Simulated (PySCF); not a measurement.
Isomers of C8H14Si.

All values: PBE0/pcSseg-1 (PySCF) at GFN2-xTB geometries, gas phase, one conformer each.

Question: Rank by HOMO–LUMO gap, highest first.
A. `[CH2:1]=[CH:2][C@@H:3]1[SiH2:4][CH2:5][C@H:6]1[C:7](=[CH2:8])[CH3:9]` with C1–C2–C3–Si4 -116°, C5–C6–C7–C8 51°
B. `[CH3:1][CH2:2][C:3]1=[CH:4][SiH2:5][C@H:6]2[CH2:7][C@@H:8]1[CH2:9]2` with C1–C2–C3–C4 105°
C. `[CH:1]#[C:2][C@@H:3]1[CH2:4][C@H:5]([CH3:6])[C@H:7]1[SiH2:8][CH3:9]` with C5–C7–Si8–C9 173°, C2–C3–C4–C5 -131°, C3–C4–C5–C6 132°, C4–C5–C7–Si8 -133°, C2–C3–C7–C5 132°
D. `[CH2:1]=[C:2]([CH3:3])[C@@:4]1([CH:5]2[CH2:6][CH2:7]2)[CH2:8][SiH2:9]1` with C1–C2–C4–C5 29°, C2–C4–C5–C6 -169°

Answer: C (8.24 eV), B (6.92 eV), A (6.58 eV), D (5.93 eV).

Question: Rank by the lowest Hirshfeld charge on any atom, highest value first.
A. `[CH:1]#[C:2][C@@H:3]1[CH2:4][C@H:5]([CH3:6])[C@H:7]1[SiH2:8][CH3:9]` with C5–C7–Si8–C9 173°, C2–C3–C4–C5 -131°, C3–C4–C5–C6 132°, C4–C5–C7–Si8 -133°, C2–C3–C7–C5 132°
B. `[CH2:1]=[C:2]1[SiH2:3][C@@H:4]1[CH:5]1[CH2:6][CH2:7][CH2:8][CH2:9]1` with Si3–C4–C5–C6 -158°, C1–C2–Si3–C4 -175°, C2–Si3–C4–C5 108°, C4–C5–C6–C7 -164°, C5–C6–C7–C8 39°
C. `[CH2:1]=[CH:2][CH2:3][C@@:4]1([C:5](=[CH2:6])[CH3:7])[CH2:8][SiH2:9]1` with C1–C2–C3–C4 124°, C2–C3–C4–C5 -60°, C3–C4–C5–C6 128°

Answer: B (-0.112 e), C (-0.165 e), A (-0.213 e).

Question: Rank by the lowest IAO charge on any atom, highest value first.
A. `[CH2:1]=[CH:2][CH2:3][C@@:4]1([C:5](=[CH2:6])[CH3:7])[CH2:8][SiH2:9]1` with C1–C2–C3–C4 124°, C2–C3–C4–C5 -60°, C3–C4–C5–C6 128°
B. `[CH2:1]=[CH:2][C@@H:3]1[SiH2:4][CH2:5][C@H:6]1[C:7](=[CH2:8])[CH3:9]` with C1–C2–C3–Si4 -116°, C5–C6–C7–C8 51°
C. `[CH3:1][CH2:2][C:3]1=[CH:4][SiH2:5][C@H:6]2[CH2:7][C@@H:8]1[CH2:9]2` with C1–C2–C3–C4 105°
D. `[CH:1]#[C:2][C@@H:3]1[CH2:4][C@H:5]([CH3:6])[C@H:7]1[SiH2:8][CH3:9]` with C5–C7–Si8–C9 173°, C2–C3–C4–C5 -131°, C3–C4–C5–C6 132°, C4–C5–C7–Si8 -133°, C2–C3–C7–C5 132°
E. `[CH2:1]=[C:2]1[SiH2:3][C@@H:4]1[CH:5]1[CH2:6][CH2:7][CH2:8][CH2:9]1` with Si3–C4–C5–C6 -158°, C1–C2–Si3–C4 -175°, C2–Si3–C4–C5 108°, C4–C5–C6–C7 -164°, C5–C6–C7–C8 39°

Answer: E (-0.353 e), C (-0.478 e), A (-0.518 e), B (-0.544 e), D (-0.715 e).

All values together:

```json
{"SMILES": "CCC1=C[SiH2][C@H]2C[C@@H]1C2", "μ (D)": "1.15", "HOMO (eV)": "-6.97", "LUMO (eV)": "-0.05", "lowest IAO charge (e)": "-0.478 (C)", "highest IAO charge (e)": "+0.744 (Si)", "lowest Hirshfeld charge (e)": "-0.165 (C)", "highest Hirshfeld charge (e)": "+0.325 (Si)"}
{"SMILES": "C=C1[SiH2][C@@H]1C1CCCC1", "μ (D)": "0.34", "HOMO (eV)": "-6.91", "LUMO (eV)": "-0.35", "lowest IAO charge (e)": "-0.353 (C)", "highest IAO charge (e)": "+0.607 (Si)", "lowest Hirshfeld charge (e)": "-0.112 (C)", "highest Hirshfeld charge (e)": "+0.294 (Si)"}
{"SMILES": "C#C[C@@H]1C[C@H](C)[C@H]1[SiH2]C", "μ (D)": "0.44", "HOMO (eV)": "-7.43", "LUMO (eV)": "0.81", "lowest IAO charge (e)": "-0.715 (C)", "highest IAO charge (e)": "+0.757 (Si)", "lowest Hirshfeld charge (e)": "-0.213 (C)", "highest Hirshfeld charge (e)": "+0.340 (Si)"}
{"SMILES": "C=C(C)[C@@]1(C2CC2)C[SiH2]1", "μ (D)": "0.59", "HOMO (eV)": "-6.07", "LUMO (eV)": "-0.14", "lowest IAO charge (e)": "-0.519 (C)", "highest IAO charge (e)": "+0.593 (Si)", "lowest Hirshfeld charge (e)": "-0.168 (C)", "highest Hirshfeld charge (e)": "+0.295 (Si)"}
{"SMILES": "C=C[C@@H]1[SiH2]C[C@H]1C(=C)C", "μ (D)": "0.59", "HOMO (eV)": "-6.59", "LUMO (eV)": "-0.01", "lowest IAO charge (e)": "-0.544 (C)", "highest IAO charge (e)": "+0.735 (Si)", "lowest Hirshfeld charge (e)": "-0.166 (C)", "highest Hirshfeld charge (e)": "+0.348 (Si)"}
{"SMILES": "C=CC[C@@]1(C(=C)C)C[SiH2]1", "μ (D)": "0.68", "HOMO (eV)": "-6.26", "LUMO (eV)": "-0.21", "lowest IAO charge (e)": "-0.518 (C)", "highest IAO charge (e)": "+0.607 (Si)", "lowest Hirshfeld charge (e)": "-0.165 (C)", "highest Hirshfeld charge (e)": "+0.295 (Si)"}
{"SMILES": "C=C(C)C1(C(=C)C)C[SiH2]1", "μ (D)": "0.71", "HOMO (eV)": "-6.09", "LUMO (eV)": "-0.18", "lowest IAO charge (e)": "-0.521 (C)", "highest IAO charge (e)": "+0.614 (Si)", "lowest Hirshfeld charge (e)": "-0.167 (C)", "highest Hirshfeld charge (e)": "+0.300 (Si)"}
```

Conformers: `[CH3:1][CH2:2][C:3]1=[CH:4][SiH2:5][C@H:6]2[CH2:7][C@@H:8]1[CH2:9]2` with C1–C2–C3–C4 105°; `[CH2:1]=[C:2]1[SiH2:3][C@@H:4]1[CH:5]1[CH2:6][CH2:7][CH2:8][CH2:9]1` with Si3–C4–C5–C6 -158°, C1–C2–Si3–C4 -175°, C2–Si3–C4–C5 108°, C4–C5–C6–C7 -164°, C5–C6–C7–C8 39°; `[CH:1]#[C:2][C@@H:3]1[CH2:4][C@H:5]([CH3:6])[C@H:7]1[SiH2:8][CH3:9]` with C5–C7–Si8–C9 173°, C2–C3–C4–C5 -131°, C3–C4–C5–C6 132°, C4–C5–C7–Si8 -133°, C2–C3–C7–C5 132°; `[CH2:1]=[C:2]([CH3:3])[C@@:4]1([CH:5]2[CH2:6][CH2:7]2)[CH2:8][SiH2:9]1` with C1–C2–C4–C5 29°, C2–C4–C5–C6 -169°; `[CH2:1]=[CH:2][C@@H:3]1[SiH2:4][CH2:5][C@H:6]1[C:7](=[CH2:8])[CH3:9]` with C1–C2–C3–Si4 -116°, C5–C6–C7–C8 51°; `[CH2:1]=[CH:2][CH2:3][C@@:4]1([C:5](=[CH2:6])[CH3:7])[CH2:8][SiH2:9]1` with C1–C2–C3–C4 124°, C2–C3–C4–C5 -60°, C3–C4–C5–C6 128°; `[CH2:1]=[C:2]([CH3:3])[C:4]1([C:5](=[CH2:6])[CH3:7])[CH2:8][SiH2:9]1` with C1–C2–C4–C5 26°, C2–C4–C5–C6 -105°.

Time and hardware: 7 timed runs behind this (PBE0/pcSseg-1 NMR shielding; inputs of 23 atoms) needed 48 s to 2.4 min of wall time each (median 1.7 min), on one thread of various Arm Neoverse and Intel Xeon processors. The hosts were shared, so the times are rough.
